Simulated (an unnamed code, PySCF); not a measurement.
Pulling on the B1–Cl2 bond in BCl (multiplicity 1 held). Energies count from the point at 1.722 Å.


```
level                                       energy at R = 6.886 Å (kcal/mol)  cost
------------------------------------------  --------------------------------  ----
R-HF/3-21G                                                            149.44     -
R-HF/6-31G*                                                           164.10     -
R-HF/cc-pV(T+d)Z                                                      169.11     -
U-HF/cc-pV(T+d)Z                                                       87.76     -
R-PBE/cc-pV(T+d)Z                                                     128.18    ×1
U-PBE/cc-pV(T+d)Z                                                     116.10     -
R-r2SCAN/cc-pV(T+d)Z                                                  132.93    ×2
U-r2SCAN/cc-pV(T+d)Z                                                  116.26     -
R-B3LYP/cc-pV(T+d)Z                                                   135.98  ×0.7
U-B3LYP/cc-pV(T+d)Z                                                   114.49     -
R-wB97X-V/cc-pV(T+d)Z                                                 169.21    ×1
U-wB97X-V/cc-pV(T+d)Z                                                 121.27     -
R-MP2/cc-pV(T+d)Z                                                     151.25     -
U-MP2/cc-pV(T+d)Z                                                     120.05     -
R-SCS-MP2/cc-pV(T+d)Z                                                 143.96     -
U-SCS-MP2/cc-pV(T+d)Z                                                 115.44     -
U-CCSD/cc-pV(T+d)Z                                                    114.31     -
R-CCSD(T)/cc-pV(T+d)Z                                                 -78.37    ×2
U-CCSD(T)/cc-pV(T+d)Z                                                 118.55     -
R-CCSDT/cc-pV(T+d)Z                                                   119.84     -
R-CCSDT(Q)/cc-pV(T+d)Z                                                100.53  ×200
CASSCF(10,8)/cc-pV(T+d)Z                                              110.50     -
SC-NEVPT2 on CASSCF(10,8)/cc-pV(T+d)Z                                 121.38     -
FIC-NEVPT4(SD) on CASSCF(10,8)/cc-pV(T+d)Z                            118.67     -
FIC-MRCISD on CASSCF(10,8)/cc-pV(T+d)Z                                117.89     -
FIC-MRCISD+Q on CASSCF(10,8)/cc-pV(T+d)Z                              118.10     -
```

The rows run from -78.37 (R-CCSD(T)/cc-pV(T+d)Z) to 169.21 kcal/mol (R-wB97X-V/cc-pV(T+d)Z). In cc-pV(T+d)Z the value moves R-HF 169.11, R-MP2 151.25, R-CCSD(T) -78.37, a shift of -247.48 from R-HF to R-CCSD(T). The negative R-CCSD(T) value is a failure of the method and not the bond's true energy: on a closed-shell reference at this distance (T1 = 0.29) the perturbative triples blow up and the curve turns over, whereas FIC-MRCISD+Q gives 118.10. The 4 U-functionals in cc-pV(T+d)Z without D3 or D4 span 6.78, from U-B3LYP to U-wB97X-V.

Restricted levels (R-, RO-) in cc, def2 and unpolarised 6-31G sets keep to the state of the molecule at rest. Unrestricted levels (U-) break spin symmetry where that is lower. Active spaces are followed from rest. Levels need not reach the same state.

Cores are frozen in the correlated methods. Rows in 3-21G, 6-31G* carry no dispersion term and start afresh at each structure (6-31G* with six Cartesian d functions).

Doubts at one or more of the structures used: a restricted determinant that unrestricted orbitals would lower (R-HF/3-21G, R-HF/6-31G*, R-HF/cc-pV(T+d)Z, R-PBE/cc-pV(T+d)Z, R-r2SCAN/cc-pV(T+d)Z, R-B3LYP/cc-pV(T+d)Z, R-wB97X-V/cc-pV(T+d)Z, R-MP2/cc-pV(T+d)Z, R-SCS-MP2/cc-pV(T+d)Z, R-CCSD(T)/cc-pV(T+d)Z, R-CCSDT/cc-pV(T+d)Z, R-CCSDT(Q)/cc-pV(T+d)Z); a spin-contaminated determinant (U-HF/cc-pV(T+d)Z, U-PBE/cc-pV(T+d)Z, U-r2SCAN/cc-pV(T+d)Z, U-B3LYP/cc-pV(T+d)Z, U-wB97X-V/cc-pV(T+d)Z, U-MP2/cc-pV(T+d)Z, U-SCS-MP2/cc-pV(T+d)Z, U-CCSD/cc-pV(T+d)Z, U-CCSD(T)/cc-pV(T+d)Z); T1 above 0.05 (U-CCSD/cc-pV(T+d)Z, R-CCSD(T)/cc-pV(T+d)Z, U-CCSD(T)/cc-pV(T+d)Z, R-CCSDT/cc-pV(T+d)Z, R-CCSDT(Q)/cc-pV(T+d)Z); other coupled-cluster roots lie near (R-CCSD(T)/cc-pV(T+d)Z, R-CCSDT/cc-pV(T+d)Z, R-CCSDT(Q)/cc-pV(T+d)Z).

The values were computed with the unnamed code; PySCF for 3-21G rows, 6-31G* rows. Values without a source in brackets are computed.

Costs are rough ratios of core time to R-PBE/cc-pV(T+d)Z (about 1.4 s over the structures, on one shared machine); a dash marks a level with no comparable run of its own.
